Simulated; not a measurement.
Gd+, configuration [Kr] 4d10 4f7 5s2 5p4 5d1 6s1 6p2 (not the ground configuration). Calculated with a radial shooting solver on a logarithmic mesh with Libxc functionals: scalar-relativistic Kohn-Sham, AM05, spin-polarised, spherical densities, point nucleus; open shells are filled with parallel spins first (spin-orbit coupling, left out, can overturn this in heavy ions).

Local quantities along the radius. ELF = 1/(1 + alpha^2) is the electron localisation function; alpha = (tau - tau_W)/tau_unif compares the Pauli kinetic energy density with that of the uniform gas (summed over spins); r v_xc is r times the local exchange-correlation potential of spin up (hartree bohr). tau is taken from the large components.

| r (bohr) | ELF | alpha | r v_xc |
|---|---|---|---|
| 0.00124 | 0.999 | 0.02431 | -0.08763 |
| 0.001694 | 0.999 | 0.02578 | -0.1117 |
| 0.002296 | 0.999 | 0.02842 | -0.1425 |
| 0.003112 | 0.999 | 0.03294 | -0.1811 |
| 0.004217 | 0.998 | 0.04069 | -0.2279 |
| 0.005761 | 0.997 | 0.05498 | -0.2841 |
| 0.007808 | 0.993 | 0.08185 | -0.3447 |
| 0.01058 | 0.981 | 0.1387 | -0.4060 |
| 0.01434 | 0.931 | 0.2726 | -0.4602 |
| 0.01959 | 0.726 | 0.6139 | -0.4990 |
| 0.02655 | 0.402 | 1.220 | -0.5261 |
| 0.03599 | 0.348 | 1.369 | -0.5988 |
| 0.04877 | 0.590 | 0.8342 | -0.7229 |
| 0.06663 | 0.745 | 0.5857 | -0.8458 |
| 0.0903 | 0.577 | 0.8555 | -0.8967 |
| 0.1224 | 0.339 | 1.398 | -0.9332 |
| 0.1659 | 0.588 | 0.8377 | -1.092 |
| 0.2266 | 0.736 | 0.5996 | -1.203 |
| 0.3071 | 0.331 | 1.420 | -1.102 |
| 0.4162 | 0.401 | 1.222 | -1.220 |
| 0.5641 | 0.732 | 0.6051 | -1.405 |
| 0.7706 | 0.528 | 0.9451 | -1.336 |
| 1.044 | 0.359 | 1.337 | -1.221 |
| 1.415 | 0.554 | 0.8976 | -1.185 |
| 1.918 | 0.319 | 1.462 | -0.9872 |
| 2.621 | 0.249 | 1.739 | -0.8937 |
| 3.552 | 0.722 | 0.6210 | -0.9668 |
| 4.814 | 0.684 | 0.6796 | -0.7761 |
| 6.524 | 0.218 | 1.892 | -0.4495 |
| 8.912 | 0.007 | 11.79 | -0.2449 |

On this mesh the ELF has minima near r = 0.031, 0.12, 0.36, 1.0, 2.3 bohr, which separate the shells, and maxima near 0.067 (0.74), 0.23 (0.74), 0.56 (0.73), 1.4 (0.55), 4.1 (0.76).

The run behind this took 0.31 s (wall time) on one thread (processor not recorded).
